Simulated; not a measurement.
```yaml
crystal:
  periodic: [false, false, false]
  atoms:
    - {symbol: Sn, position_ang: [0.974258, 2.006524, 0.759734]}
    - {symbol: H, position_ang: [0.609023, 2.212645, 2.420694]}
    - {symbol: H, position_ang: [2.657629, 1.972560, 0.446924]}
    - {symbol: H, position_ang: [0.244777, 3.272167, -0.156798]}
    - {symbol: N, position_ang: [0.288597, 0.148582, 0.269726]}
    - {symbol: C, position_ang: [-1.009599, -0.273845, 0.747315]}
    - {symbol: C, position_ang: [-2.204273, 0.311430, -0.000626]}
    - {symbol: C, position_ang: [0.774368, -0.509880, -0.926129]}
    - {symbol: C, position_ang: [1.346947, -1.896138, -0.656523]}
    - {symbol: H, position_ang: [-1.096984, -0.023423, 1.820346]}
    - {symbol: H, position_ang: [-1.064907, -1.378462, 0.708187]}
    - {symbol: H, position_ang: [-2.235557, 1.409405, 0.096574]}
    - {symbol: H, position_ang: [-2.160873, 0.076381, -1.075930]}
    - {symbol: H, position_ang: [-3.155082, -0.086093, 0.389498]}
    - {symbol: H, position_ang: [-0.017772, -0.584471, -1.701089]}
    - {symbol: H, position_ang: [1.563831, 0.108610, -1.387882]}
    - {symbol: H, position_ang: [2.190541, -1.833051, 0.047899]}
    - {symbol: H, position_ang: [0.593137, -2.566236, -0.214373]}
    - {symbol: H, position_ang: [1.701937, -2.366715, -1.587516]}
basis:
  gaussian: {orbitals: def2-SVPD, fitting: {mean_field: cc-pVTZ-jkfit}}
total_charge: -1
magnetization: {spin_polarized: true, initial_magnetization: 1}
hamiltonian: {xc: {name: wB97M-V}}
output: {forces: true}
```

```sh
$ dft run in.yaml --threads 4 --pin off --events-out ev --progress --plain --max-ram 8704MiB
```

Output, abridged:

```
Functional definition: wB97M-V
Error: [file] the basis set cc-pVTZ-JKFIT has no functions for Sn
```

In the def2 sets Sn takes a core potential; there is no spin–orbit coupling.

Run time: the run behind this (19 atoms in its input) lasted 0.1 s of wall time on 4 threads of Arm Neoverse V1. The host was shared, and the program was a development build.
